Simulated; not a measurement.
C6H14B, charge +1, singlet, at a GFN2-xTB geometry (a state made from the parent by changing its charge). Base run: MP2/6-31G run with an electronic-structure code.

Here is a job for the program.
Input:
```yaml
crystal:
  periodic: [false, false, false]
  atoms:
    - {symbol: C, position_ang: [-2.32616295, -1.08860947, 0.55634532]}
    - {symbol: C, position_ang: [-1.34362970, -0.70306038, -0.43238568]}
    - {symbol: B, position_ang: [0.05146524, -0.22426820, -0.22094325]}
    - {symbol: C, position_ang: [0.35849703, 1.32689589, -0.03041121]}
    - {symbol: C, position_ang: [-0.80759632, 2.28514476, 0.15813104]}
    - {symbol: C, position_ang: [1.29928609, -1.21794760, -0.21644164]}
    - {symbol: C, position_ang: [2.67752649, -0.61603859, -0.00734129]}
    - {symbol: H, position_ang: [-1.94350072, -1.10742686, 1.57286319]}
    - {symbol: H, position_ang: [-3.18105641, -0.40227735, 0.49152355]}
    - {symbol: H, position_ang: [-2.77147817, -2.05409315, 0.29082265]}
    - {symbol: H, position_ang: [-1.71325019, -0.72706126, -1.45692747]}
    - {symbol: H, position_ang: [0.92898514, 1.61354039, -0.91999808]}
    - {symbol: H, position_ang: [1.05139283, 1.42536779, 0.80877176]}
    - {symbol: H, position_ang: [-1.47378036, 2.28506970, -0.70048760]}
    - {symbol: H, position_ang: [-0.41937976, 3.29461408, 0.28059690]}
    - {symbol: H, position_ang: [-1.38192065, 2.04476944, 1.04908082]}
    - {symbol: H, position_ang: [1.28050917, -1.75765258, -1.16725081]}
    - {symbol: H, position_ang: [1.10899677, -1.96940341, 0.55507275]}
    - {symbol: H, position_ang: [3.42028447, -1.41076326, -0.05522584]}
    - {symbol: H, position_ang: [2.76733441, -0.14169839, 0.96624108]}
    - {symbol: H, position_ang: [2.92201324, 0.11004846, -0.77774603]}
basis:
  gaussian:
    orbitals: 6-31G
total_charge: 1
magnetization: {spin_polarized: false}
correlation: {method: mp2}
```

Variants of this job, named by their change:

| change | basis functions | E (Eh) | MP2 correlation (Eh) | core-seconds (rough) |
|---|---|---|---|---|
| base | 91 | -260.23567 | -0.57589 | 2 |
| basis = pcseg-0 | 91 | -259.60931 | -0.58040 | 1 |
| basis = 6-31G* | 133 | -260.58932 | -0.83436 | 3 |
| basis = 6-31+G* | 161 | -260.59724 | -0.84078 | 6 |
| basis = def2-SVP | 168 | (withheld) | (withheld) | 4 |
| basis = pc-1 | 168 | -260.59832 | -0.90788 | 4 |
| basis = 6-31G** | (withheld) | (withheld) | (withheld) | 4 |
| basis = 6-311++G** | 252 | -260.78451 | -0.96248 | 8 |
| basis = def2-SVPD | 252 | (withheld) | (withheld) | 20 |
| basis = 6-311+G(2d,p) | 273 | -260.83101 | -1.00038 | 10 |
| basis = aug-cc-pVDZ | 287 | -260.72551 | -0.94053 | 20 |
| basis = aug-pcseg-1 | 287 | -260.64276 | -0.94151 | 20 |
| basis = def2-TZVP | (withheld) | (withheld) | (withheld) | 10 |

### Question
Fill in the missing entries.

### Answer

- basis = def2-SVP, E (Eh): -260.47958
- basis = def2-SVP, MP2 correlation (Eh): -0.90914
- basis = 6-31G**, basis functions: 175
- basis = 6-31G**, E (Eh): -260.70040
- basis = 6-31G**, MP2 correlation (Eh): -0.92148
- basis = def2-SVPD, E (Eh): -260.52732
- basis = def2-SVPD, MP2 correlation (Eh): -0.94822
- basis = def2-TZVP, basis functions: 301
- basis = def2-TZVP, E (Eh): -260.91915
- basis = def2-TZVP, MP2 correlation (Eh): -1.07017

Totals compare only among sets that treat the same electrons; sets with core potentials leave the core out.
